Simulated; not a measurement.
Gas-phase electronic energies from the program, PBE0-D4/def2-TZVP geometries. CCSD(T)/CBS adds triple-zeta CCSD(T) − MP2 to the extrapolated MP2 energy (def2 sets, frozen cores). Functionals use def2-TZVPP. For Se outer-core shells are correlated without core-valence functions, which leaves a few kJ/mol of doubt a bond. Scalar relativity is left out up to krypton. One conformer a species, not always the lowest.

Consider the redistribution: `FB(F)[SeH]` + `N=[C]1[CH2][AlH]1` → `FB[SeH]` + `N=[C]1[AlH][CH]1F`.

`FB(F)[SeH]`:

Cartesian coordinates in Å:
```
F 0.291 -1.730 -0.580
B 0.136 -0.437 -0.381
F 0.343 0.382 -1.391
Se -0.385 0.188 1.381
H -0.385 1.597 0.971
```

`N=[C]1[CH2][AlH]1`:

Cartesian coordinates in Å:
```
N 0.884 -0.392 1.671
C 0.429 0.124 0.615
C -0.095 -0.458 -0.689
Al -0.777 1.309 -0.273
H 1.043 -1.401 1.550
H -0.406 -1.503 -0.738
H 0.613 -0.224 -1.501
H -1.692 2.545 -0.636
```

`FB[SeH]`:

```xyz
5

F    -0.234   -0.563   -1.735
B     0.164   -0.085   -0.570
Se   -1.061   -0.193    0.922
H     1.252    0.395   -0.467
H    -0.122    0.446    1.850
```

`N=[C]1[AlH][CH]1F`:

```xyz
8

N    -0.471   -1.822   -0.110
C    -0.322   -0.631    0.281
Al   -1.088    1.127    0.033
C     0.741    0.403    0.128
F     1.861    0.172   -0.624
H     0.401   -2.205   -0.494
H    -2.151    2.231   -0.359
H     1.028    0.726    1.145
```

| level | ΔE (kJ/mol) | difference from CCSD(T)/CBS |
| --- | --- | --- |
| r2SCAN-D4 | 228.6 | -7.0 |
| BHLYP-D4 | 237.7 | 2.1 |
| ωB97M-V | 234.2 | -1.4 |
| r2SCAN | 228.5 | -7.1 |
| PBE0 | 226.9 | -8.7 |
| r2SCANh | 232.2 | -3.4 |
| CAM-B3LYP | 232.3 | -3.3 |
| HF/def2-SVP | 246.6 | 11.0 |
| MP2/def2-SVP | 251.4 | 15.8 |
| CCSD/def2-SVP | 243.6 | 8.0 |
| CCSD(T)/def2-SVP | 240.7 | 5.1 |
| HF/def2-TZVPP | 245.1 | 9.5 |
| MP2/def2-TZVPP | 245.2 | 9.6 |
| CCSD/def2-TZVPP | 240.4 | 4.8 |
| MP2/CBS(def2) | 243.6 | 8.0 |
| CCSD/CBS(def2) | 238.8 | 3.2 |
| CCSD(T)/CBS | 235.6 | 0 |

Largest T1 diagnostic among the species: 0.016.

From r2SCAN to r2SCAN0 (25 % exact exchange), in def2-TZVPP and without D4, ΔE moves by +8.5 kJ/mol. At CCSD(T), def2-SVP lies +5.1 kJ/mol from the extrapolated value and def2-TZVPP +1.6 kJ/mol. Leaving LDA and LC-ωPBE aside and taking each functional with its dispersion term where it has one, the values, not all of them listed here, spread over 25.9 kJ/mol, from revPBE-D4 to PBE-QIDH. LDA lies +6.8 kJ/mol from PBE without D4.

CCSD(T)/CBS has its own doubt, a few kJ/mol and more with outer-core shells, so smaller differences from it don't rank the levels.

Wall times of runs on species here (5 to 8 atoms): revPBE-D4/def2-TZVPP single point (4 runs), 1.1 to 2.5 s each; PBE0-D4/def2-TZVPP single point (4 runs), 1.4 to 3.4 s each; BHLYP-D4/def2-TZVPP single point (4 runs), 1.8 to 4 s each; B97M-V/def2-TZVPP single point (4 runs), 3.2 to 10 s each; PBE0-D4/def2-TZVP relaxation (4 runs), 13 to 63 s each; PBE0-D4/def2-TZVP vibrational analysis (4 runs), 41 s to 2.7 min each. They ran on 2 threads of Arm Neoverse V1 or Intel Xeon Platinum 8375C (where recorded). Some hosts were shared, and the program was a development build.
